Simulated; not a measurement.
Molecule: sum formula NH5F, net charge 1, singlet state. It need not be the lowest isomer of its formula. 
Coordinates optimised at B3LYP-D3(BJ)/def2-TZVP:
```xyz
7

N      0.3126     1.2545    -0.3964
H      0.1873     0.2533    -0.1630
H     -0.5071     1.5886    -0.9098
H      1.1480     1.3799    -0.9732
F     -0.3512    -1.2873     0.4271
H     -0.2678    -2.2119     0.5097
H      0.4125     1.7944     0.4670
```
Charge +1, spin multiplicity 1.

Parts of the frozen-core correlation energy in STO-3G (hartree). Frozen orbitals: 2; correlated occupied orbitals by spin: 8 and 8; virtual: 5 and 5. No spin-orbit coupling. No relativistic terms.

```tsv
term	value
reference (HF)	-154.46582
MP2 opposite-spin	-0.07309
MP2 same-spin	-0.00620
CCSD correlation	-0.10601
(T)	-0.00031
FCI minus CCSD(T)	-0.00014
T1 diagnostic	0.005
largest doubles amplitude	0.082
```
